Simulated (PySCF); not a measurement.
BaF$_{2}$, charge +1, doublet, geometry from GFN2-xTB (such geometries of metal compounds can be far from the true shape) (a state made from the parent by changing its charge; the spin is typed, not shown lowest) (core potentials on Ba); PBE0/def2-SVPD, IEF-PCM(chloroform) in PySCF.

Here is a job for PySCF.
```python
from pyscf import gto, scf, dft, solvent

mol = gto.M(
    atom='''
Ba    0.428049    0.060398   -0.067330
F    -1.651668    0.950858   -0.803154
F    -1.011749   -1.326666    1.222095
''',
    basis='def2-svpd',
    ecp={'Ba': 'def2-svpd'},
    charge=1,
    spin=1,
    verbose=3,
)

mf = dft.UKS(mol)
mf.xc = 'pbe0'
mf = mf.PCM()
mf.with_solvent.method = 'IEF-PCM'
mf.with_solvent.eps = 4.7113
mf.kernel()
mf.analyze()
```

The log (banner, timings and long lists left out):

```
WARN: PCM is an experimental feature. It is still in testing.
Features and APIs may be changed in the future.

converged SCF energy = -224.665103802943  <S^2> = 0.76316872  2S+1 = 2.0131257
**** MO energy ****
                             alpha | beta                alpha | beta
MO #1   energy= -24.8494510383417  | -24.8319645560416  occ= 1 | 1
MO #2   energy= -24.8493899861049  | -24.8319077920328  occ= 1 | 1
MO #3   energy= -1.42195541551556  | -1.42174375869965  occ= 1 | 1
MO #4   energy= -1.22891934365064  | -1.17981425735747  occ= 1 | 1
MO #5   energy= -1.22689368789519  | -1.17923784232658  occ= 1 | 1
MO #6   energy= -0.823191239934624 | -0.823399642917706 occ= 1 | 1
MO #7   energy= -0.818462761471197 | -0.81781678264763  occ= 1 | 1
MO #8   energy= -0.816787243913983 | -0.815843702128954 occ= 1 | 1
MO #9   energy= -0.543401422865053 | -0.481357805923941 occ= 1 | 1
MO #10  energy= -0.531878704665138 | -0.474088041726344 occ= 1 | 1
MO #11  energy= -0.497872741586853 | -0.472577505560007 occ= 1 | 1
MO #12  energy= -0.491096990113907 | -0.47208931346953  occ= 1 | 1
MO #13  energy= -0.489846901763332 | -0.403243349018524 occ= 1 | 1
MO #14  energy= -0.488767343873462 | -0.339801202081048 occ= 1 | 0
MO #15  energy= -0.0819825200454076 | -0.0823320600182775 occ= 0 | 0
MO #16  energy= -0.0564601084817741 | -0.0565525164896807 occ= 0 | 0
MO #17  energy= -0.0537906854036926 | -0.0538593243040186 occ= 0 | 0
MO #18  energy= -0.0479872675153211 | -0.0450100031245807 occ= 0 | 0
MO #19  energy= -0.0422783550397268 | -0.0408757721666862 occ= 0 | 0
MO #20  energy= -0.0250927793551032 | -0.0250296971778106 occ= 0 | 0
MO #21  energy= -0.00921127006000191 | -0.00958378724580084 occ= 0 | 0
MO #22  energy= -0.00374241218547132 | -0.00331656818206161 occ= 0 | 0

WARN: System has nonzero charge 1; the dipole moment is origin-dependent.
Location of origin: [0. 0. 0.]

Dipole moment(X, Y, Z, Debye):  7.66334,  1.08091, -1.20511
```
